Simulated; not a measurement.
Reactions of `CO[SiH](Cl)[GeH3]`.

Calculated with an electronic-structure code (gas phase, PBE0-D4/def2-TZVP geometries, no zero-point term in ΔE). CBS: MP2 limit from def2 TZ/QZ plus the TZ coupled-cluster correction, frozen cores. This one scheme is used for every species. DFT in def2-TZVPP. For Ge outer-core shells are correlated without core-valence functions, which leaves a few kJ/mol of doubt a bond. Scalar relativity is left out up to krypton. Each species was taken in one conformer, which may not be the lowest.

```csv
reaction,PBE-D4 (eV),HF/CBS(def2) (eV),CCSD(T)/CBS(def2) (eV)
`CO[SiH](Cl)[GeH3]` + `O[Si@H](Cl)[Si@H](F)Cl` → `CO[Si@H](Cl)[Si@H](O)Cl` + `F[SiH](Cl)[GeH3]`,-0.13,-0.12,-0.13
`CO[SiH](Cl)[GeH3]` + H₂ → `Cl[SiH2][GeH3]` + CH₃OH,0.73,0.64,0.79
`CO[SiH](Cl)[GeH3]` + H₂ → `CO[SiH2][GeH3]` + HCl,0.87,0.72,0.88
`CO[SiH](Cl)[GeH3]` + `[AlH2][NH][SiH3]` → `[AlH2][NH][SiH2][GeH3]` + `CO[SiH2]Cl`,-0.11,-0.13,-0.12
`CO[SiH](Cl)[GeH3]` + CH₄ → `C[SiH](Cl)[GeH3]` + CH₃OH,0.89,1.09,0.97
`CO[SiH](Cl)[GeH3]` + `C[NH][GeH]([Cl])[Cl]` → `CN[SiH](Cl)OC` + `[Cl][GeH]([Cl])[GeH3]`,-0.81,-0.94,-0.84
`CO[SiH](Cl)[GeH3]` → `CO[Si]Cl` + GeH₄,1.31,1.25,1.39
`CO[SiH](Cl)[GeH3]` + `[SH][GeH3]` → `[GeH3][S][GeH3]` + `CO[SiH2]Cl`,-0.39,-0.63,-0.50
`CO[SiH](Cl)[GeH3]` → `CO[SiH2]Cl` + `[GeH2]`,1.87,1.35,1.79
`CO[SiH](Cl)[GeH3]` → `C[O][GeH3]` + `[SiH]Cl`,2.93,2.70,2.95
```

Largest T1 diagnostic: 0.014, for `CO[Si]Cl`.

Wall-clock times of runs on species here (2 to 14 atoms): PBE-D4/def2-TZVPP single point (24 runs), 0.1 to 8 s each on 2 to 4 threads, plus one NVIDIA H100 GPU for 2 of the runs; PBE0-D4/def2-TZVP vibrational analysis (20 runs), 0.15 s to 6 min each on 2 to 4 threads. They ran on various AMD EPYC, Arm Neoverse and Intel Xeon processors (where recorded). Some hosts and some GPUs were shared, so the times are rough. The program was a development build.
